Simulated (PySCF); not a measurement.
C2H9FGaN, singlet, at a GFN2-xTB geometry (such geometries of metal compounds can be far from the true shape) (in this run its highest filled SCF level lies above zero, so its values depend strongly on the basis, on diffuse functions most of all), atoms displaced at random by about 0.03 Å a coordinate; DF-PBE/STO-3G, gradient in PySCF.

The PySCF input:
```python
from pyscf import gto, scf, dft

mol = gto.Mole()
mol.atom = '''
    Ga    0.776645    0.595738    0.161056
    H     2.006009   -0.194429    0.594871
    H     0.669682    1.556787   -1.117912
    F    -0.149656    1.229945    1.436046
    C    -0.245930   -2.160057   -0.778462
    N    -0.705659   -0.901450   -0.254749
    C    -1.865087   -0.333763   -0.869621
    H    -1.017511   -2.920590   -0.942483
    H     0.072058   -1.957676   -1.812053
    H     0.584480   -2.514828   -0.258904
    H    -1.003653   -1.159938    0.744139
    H    -2.707849   -1.001038   -0.933307
    H    -1.492895   -0.107804   -1.921685
    H    -2.142452    0.552642   -0.360935
'''
mol.basis = 'sto-3g'
mol.charge = 0
mol.spin = 0
mol.verbose = 4
mol.build()

mf = dft.RKS(mol)
mf.xc = 'pbe'
mf = mf.density_fit(auxbasis='def2-universal-jkfit')
mf.kernel()
g = mf.nuc_grad_method()
g.auxbasis_response = False
grad = g.kernel()
```

Task: What does PySCF print? Leave out banner, timings and long lists.

Result: 
```
PySCF version 2.14.0

[INPUT] verbose = 4
[INPUT] num. atoms = 14
[INPUT] num. electrons = 68
[INPUT] charge = 0
[INPUT] spin (= nelec alpha-beta = 2S) = 0
[INPUT] symmetry False subgroup None
[INPUT] Mole.unit = angstrom
[INPUT] Symbol           X                Y                Z      unit          X                Y                Z       unit  Magmom
[...]
nuclear repulsion = 395.195781220586
number of shells = 29
number of NR pGTOs = 141
number of NR cGTOs = 47
basis = sto-3g
ecp = {}

******** <class 'pyscf.df.df_jk.DFRKS'> ********
method = DFRKS
initial guess = minao
damping factor = 0
level_shift factor = 0
DIIS = <class 'pyscf.scf.diis.CDIIS'>
diis_start_cycle = 1
diis_space = 8
diis_damp = 0
SCF conv_tol = 1e-09
SCF conv_tol_grad = None
SCF max_cycles = 50
direct_scf = False
XC library pyscf.dft.libxc version 7.1.2
    S. Lehtola, C. Steigemann, M. J. T. Oliveira, and M. A. L. Marques,  SoftwareX 7, 1–5 (2018)
XC functionals = pbe
    J. P. Perdew, K. Burke, and M. Ernzerhof,  Phys. Rev. Lett. 77, 3865 (1996)
    J. P. Perdew, K. Burke, and M. Ernzerhof,  Phys. Rev. Lett. 78, 1396 (1997)
    J. P. Perdew, K. Burke, and M. Ernzerhof,  Phys. Rev. Lett. 77, 3865 (1996)
    J. P. Perdew, K. Burke, and M. Ernzerhof,  Phys. Rev. Lett. 78, 1396 (1997)
radial grids:
    Treutler-Ahlrichs [JCP 102, 346 (1995); DOI:10.1063/1.469408] (M4) radial grids

becke partition: Becke, JCP 88, 2547 (1988); DOI:10.1063/1.454033
pruning grids: <function nwchem_prune>
grids dens level: 3
symmetrized grids: False
atomic radii adjust function: <function treutler_atomic_radii_adjust>
small_rho_cutoff = 0
Set gradient conv threshold to 3.16228e-05
Initial guess from minao.
tot grids = 165576
init E= -2132.83907109947
[...]
cycle= 1 E= -2134.48722832418  delta_E= -1.65  |g|= 0.569  |ddm|= 4.29
[...]
cycle= 2 E= -2087.34171668219  delta_E= 47.1  |g|= 6.73  |ddm|=   12
[...]
cycle= 3 E= -2134.21035913821  delta_E= -46.9  |g|= 1.28  |ddm|= 11.4
[...]
cycle= 4 E= -2134.62738050262  delta_E= -0.417  |g|= 0.462  |ddm|= 2.06
[...]
cycle= 5 E= -2134.65160857139  delta_E= -0.0242  |g|= 0.34  |ddm|= 0.89
[...]
cycle= 6 E= -2134.64086419771  delta_E= 0.0107  |g|= 0.406  |ddm|= 0.262
[...]
cycle= 7 E= -2134.68956149864  delta_E= -0.0487  |g|= 0.0681  |ddm|= 0.813
[...]
cycle= 8 E= -2134.69112198443  delta_E= -0.00156  |g|= 0.0161  |ddm|= 0.138
[...]
cycle= 9 E= -2134.69116771104  delta_E= -4.57e-05  |g|= 0.0104  |ddm|= 0.033
[...]
cycle= 10 E= -2134.69120475738  delta_E= -3.7e-05  |g|= 0.0031  |ddm|= 0.0269
[...]
cycle= 11 E= -2134.69120843607  delta_E= -3.68e-06  |g|= 0.000214  |ddm|= 0.00586
[...]
cycle= 12 E= -2134.69120845681  delta_E= -2.07e-08  |g|= 4.59e-05  |ddm|= 0.000554
[...]
cycle= 13 E= -2134.69120845753  delta_E= -7.24e-10  |g|= 1e-05  |ddm|= 7.06e-05
[...]
Extra cycle  E= -2134.69120845623  delta_E= 1.3e-09  |g|= 6.04e-05  |ddm|= 0.000137
converged SCF energy = -2134.69120845623

******** <class 'pyscf.df.grad.rks.Gradients'> for <class 'pyscf.df.df_jk.DFRKS'> ********
unit = Eh/Bohr
grid_response = False
--------------- DFRKS gradients ---------------
         x                y                z
0 Ga    -0.0495258473    -0.0297910235     0.0056056723
1 H     0.0553790655    -0.0214128686     0.0149398107
2 H     0.0082970398     0.0400074346    -0.0465288669
3 F    -0.0117985908     0.0191993193     0.0303723274
4 C     0.0166834300     0.0185560962     0.0864614566
5 N    -0.0326984826    -0.0195468506    -0.1047894423
6 C     0.0060963028    -0.0066143216     0.0855703507
7 H     0.0129030128     0.0095043003    -0.0146159118
8 H    -0.0108987630    -0.0020186947     0.0073328468
9 H    -0.0420838536     0.0203362722    -0.0341936843
10 H    -0.0015327779    -0.0079109234     0.0015272309
11 H     0.0217068770     0.0199165243     0.0007690980
12 H     0.0188937210    -0.0046235840    -0.0154055156
13 H     0.0089645470    -0.0366536222    -0.0181563340
----------------------------------------------
```
